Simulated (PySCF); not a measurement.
O4W, charge -2, triplet, geometry from GFN2-xTB of the parent state (such geometries of metal compounds can be far from the true shape) (another spin typed on purpose, not shown lowest) (core potentials on W) (a gas-phase anion, which may not be bound at this level); DF-R2SCAN/def2-TZVP (PySCF).

Here is a job for PySCF.
```python
from pyscf import gto, scf, dft

mol = gto.Mole()
mol.atom = '''
    W     0.00000000   -0.00000000   -0.00000000
    O     1.22151270    0.75059407   -1.05310996
    O     0.81207991   -0.92511978    1.28421374
    O    -1.02182507   -1.09275821   -0.96243355
    O    -1.01176754    1.26728392    0.73132977
'''
mol.basis = 'def2-tzvp'
mol.ecp = {'W': 'def2-tzvp'}
mol.charge = -2
mol.spin = 2
mol.verbose = 4
mol.build()

mf = dft.ROKS(mol)
mf.xc = 'r2scan'
mf = mf.density_fit(auxbasis='def2-universal-jkfit')
mf.kernel()
```

The log (banner, timings and long lists left out):

```
PySCF version 2.14.0

[INPUT] verbose = 4
[INPUT] num. atoms = 5
[INPUT] num. electrons = 48
[INPUT] charge = -2
[INPUT] spin (= nelec alpha-beta = 2S) = 2
[INPUT] symmetry False subgroup None
[INPUT] Mole.unit = angstrom
[INPUT] Symbol           X                Y                Z      unit          X                Y                Z       unit  Magmom
[...]
nuclear repulsion = 203.218650794036
number of shells = 58
number of NR pGTOs = 250
number of NR cGTOs = 164
basis = def2-tzvp
ecp = {'W': 'def2-tzvp'}

******** <class 'pyscf.df.df_jk.DFROKS'> ********
method = DFROKS
initial guess = minao
damping factor = 0
level_shift factor = 0
DIIS = <class 'pyscf.scf.diis.CDIIS'>
diis_start_cycle = 1
diis_space = 8
diis_damp = 0
SCF conv_tol = 1e-09
SCF conv_tol_grad = None
SCF max_cycles = 50
direct_scf = False
num. doubly occ = 23  num. singly occ = 2
XC library pyscf.dft.libxc version 7.1.2
    S. Lehtola, C. Steigemann, M. J. T. Oliveira, and M. A. L. Marques,  SoftwareX 7, 1–5 (2018)
XC functionals = r2scan
    J. W. Furness, A. D. Kaplan, J. Ning, J. P. Perdew, and J. Sun,  J. Phys. Chem. Lett. 11, 8208–8215 (2020)
    J. W. Furness, A. D. Kaplan, J. Ning, J. P. Perdew, and J. Sun,  J. Phys. Chem. Lett. 11, 9248–9248 (2020)
    J. W. Furness, A. D. Kaplan, J. Ning, J. P. Perdew, and J. Sun,  J. Phys. Chem. Lett. 11, 8208–8215 (2020)
    J. W. Furness, A. D. Kaplan, J. Ning, J. P. Perdew, and J. Sun,  J. Phys. Chem. Lett. 11, 9248–9248 (2020)
radial grids:
    Treutler-Ahlrichs [JCP 102, 346 (1995); DOI:10.1063/1.469408] (M4) radial grids

becke partition: Becke, JCP 88, 2547 (1988); DOI:10.1063/1.454033
pruning grids: <function nwchem_prune>
grids dens level: 3
symmetrized grids: False
atomic radii adjust function: <function treutler_atomic_radii_adjust>
small_rho_cutoff = 0
Set gradient conv threshold to 3.16228e-05
tot grids = 80640
init E= -347.344114301503

WARN: HOMO -0.210301300479782 >= LUMO -0.210300808039358

cycle= 1 E= -367.199365795437  delta_E= -19.9  |g|= 2.01  |ddm|=  6.3
[...]
cycle= 2 E= -361.906615873561  delta_E= 5.29  |g|=  5.2  |ddm|= 6.84
[...]
cycle= 3 E= -367.343359218667  delta_E= -5.44  |g|= 1.64  |ddm|= 4.39

WARN: HOMO 0.377282996506524 >= LUMO 0.159211759985229

cycle= 4 E= -366.961885848148  delta_E= 0.381  |g|= 1.69  |ddm|= 5.83

WARN: HOMO 0.434664497833154 >= LUMO 0.120686372464349

cycle= 5 E= -367.302111518852  delta_E= -0.34  |g|= 1.13  |ddm|= 10.5

WARN: HOMO 0.356859216603139 >= LUMO 0.317092968621445

cycle= 6 E= -367.955197039763  delta_E= -0.653  |g|= 0.333  |ddm|= 10.5
[...]
cycle= 7 E= -367.808646401461  delta_E= 0.147  |g|= 0.921  |ddm|= 4.99

WARN: HOMO 0.391934567376127 >= LUMO 0.331515648308127

cycle= 8 E= -367.939663773915  delta_E= -0.131  |g|= 0.422  |ddm|= 4.99
[...]
cycle= 9 E= -367.940730494661  delta_E= -0.00107  |g|= 0.566  |ddm|= 4.97

WARN: HOMO 0.394007333627887 >= LUMO 0.333385874861708

cycle= 10 E= -367.955813583959  delta_E= -0.0151  |g|= 0.335  |ddm|=    5
[...]
cycle= 11 E= -367.973312587429  delta_E= -0.0175  |g|= 0.454  |ddm|= 4.93

WARN: HOMO 0.385969414274322 >= LUMO 0.330626822608277

cycle= 12 E= -367.975340601072  delta_E= -0.00203  |g|= 0.213  |ddm|=  4.9
[...]
cycle= 13 E= -367.987651584809  delta_E= -0.0123  |g|= 0.384  |ddm|= 4.94

WARN: HOMO 0.390313312298524 >= LUMO 0.332012186426645

cycle= 14 E= -367.983467134101  delta_E= 0.00418  |g|= 0.135  |ddm|= 4.96
[...]
cycle= 15 E= -367.996444174342  delta_E= -0.013  |g|= 0.339  |ddm|= 4.94

WARN: HOMO 0.383909199249764 >= LUMO 0.332326319038799

cycle= 16 E= -367.962122687551  delta_E= 0.0343  |g|= 0.282  |ddm|= 4.95
[...]
cycle= 17 E= -367.981082043078  delta_E= -0.019  |g|= 0.416  |ddm|= 4.95

WARN: HOMO 0.389964035201943 >= LUMO 0.331629111455019

cycle= 18 E= -367.973382080985  delta_E= 0.0077  |g|= 0.228  |ddm|= 4.91
[...]
cycle= 19 E= -367.987934907641  delta_E= -0.0146  |g|= 0.382  |ddm|= 4.95

WARN: HOMO 0.389895356818118 >= LUMO 0.331615392279232

cycle= 20 E= -367.975497324253  delta_E= 0.0124  |g|= 0.213  |ddm|= 4.93
[...]
cycle= 21 E= -367.975960936903  delta_E= -0.000464  |g|= 0.441  |ddm|= 4.95

WARN: HOMO 0.392099196565146 >= LUMO 0.332630350749376

cycle= 22 E= -367.980592939325  delta_E= -0.00463  |g|= 0.163  |ddm|= 4.96
[...]
cycle= 23 E= -367.990159094883  delta_E= -0.00957  |g|= 0.37  |ddm|= 4.93

WARN: HOMO 0.386034258192852 >= LUMO 0.332958201603898

cycle= 24 E= -367.965538447266  delta_E= 0.0246  |g|= 0.256  |ddm|= 4.94
[...]
cycle= 25 E= -367.975963812033  delta_E= -0.0104  |g|= 0.438  |ddm|= 4.95

WARN: HOMO 0.38902731636876 >= LUMO 0.331631848601003

cycle= 26 E= -367.967709125808  delta_E= 0.00825  |g|= 0.278  |ddm|= 4.91
[...]
cycle= 27 E= -367.98760164914  delta_E= -0.0199  |g|= 0.383  |ddm|= 4.95

WARN: HOMO 0.391349053894196 >= LUMO 0.332499151346763

cycle= 28 E= -367.956112023545  delta_E= 0.0315  |g|= 0.34  |ddm|= 4.95
[...]
cycle= 29 E= -368.001600149566  delta_E= -0.0455  |g|= 0.309  |ddm|= 4.92

WARN: HOMO 0.392015679636311 >= LUMO 0.332840417658666

cycle= 30 E= -367.985520068112  delta_E= 0.0161  |g|= 0.108  |ddm|=  4.9
[...]
cycle= 31 E= -367.999838886989  delta_E= -0.0143  |g|= 0.319  |ddm|= 4.94

WARN: HOMO 0.393829744173859 >= LUMO 0.333607279125566

cycle= 32 E= -367.973142344913  delta_E= 0.0267  |g|= 0.217  |ddm|= 4.95
[...]
cycle= 33 E= -367.989584066721  delta_E= -0.0164  |g|= 0.373  |ddm|= 4.93

WARN: HOMO 0.394481312075641 >= LUMO 0.333807718152535

cycle= 34 E= -367.975879272993  delta_E= 0.0137  |g|= 0.208  |ddm|=  4.9
[...]
cycle= 35 E= -367.991460467232  delta_E= -0.0156  |g|= 0.366  |ddm|= 4.95

WARN: HOMO 0.3939454474611 >= LUMO 0.333611644500113

cycle= 36 E= -367.963398262519  delta_E= 0.0281  |g|= 0.292  |ddm|= 4.93
[...]
cycle= 37 E= -367.983138780427  delta_E= -0.0197  |g|= 0.405  |ddm|= 4.95

WARN: HOMO 0.393965192515319 >= LUMO 0.333632997986417

cycle= 38 E= -367.962184168839  delta_E= 0.021  |g|= 0.298  |ddm|=  4.9
[...]
cycle= 39 E= -367.999752713621  delta_E= -0.0376  |g|= 0.32  |ddm|= 4.93

WARN: HOMO 0.395344430737778 >= LUMO 0.334172296652511

cycle= 40 E= -367.980311147507  delta_E= 0.0194  |g|= 0.169  |ddm|=  4.9
[...]
cycle= 41 E= -367.970500854579  delta_E= 0.00981  |g|= 0.46  |ddm|= 4.95

WARN: HOMO 0.395252918630882 >= LUMO 0.334237979177011

cycle= 42 E= -367.979821469743  delta_E= -0.00932  |g|= 0.167  |ddm|= 4.95
[...]
cycle= 43 E= -367.991677107973  delta_E= -0.0119  |g|= 0.364  |ddm|= 4.95

WARN: HOMO 0.39695279670219 >= LUMO 0.334907719956679

cycle= 44 E= -367.964099595789  delta_E= 0.0276  |g|= 0.261  |ddm|= 4.95
[...]
cycle= 45 E= -367.99801815617  delta_E= -0.0339  |g|= 0.33  |ddm|= 4.94

WARN: HOMO 0.396192108497024 >= LUMO 0.334569727394857

cycle= 46 E= -367.97901982908  delta_E= 0.019  |g|= 0.179  |ddm|=  4.9
[...]
cycle= 47 E= -367.972457780195  delta_E= 0.00656  |g|= 0.456  |ddm|= 4.95

WARN: HOMO 0.396330241023828 >= LUMO 0.334678095266018

cycle= 48 E= -367.958150400628  delta_E= 0.0143  |g|= 0.319  |ddm|=  4.9
[...]
cycle= 49 E= -367.992190795838  delta_E= -0.034  |g|= 0.361  |ddm|= 4.92

WARN: HOMO 0.397321791076441 >= LUMO 0.335023865957385

cycle= 50 E= -367.969335700436  delta_E= 0.0229  |g|= 0.261  |ddm|= 4.94
SCF not converged.
SCF energy = -367.969335700436
```

Convergence was not reached.
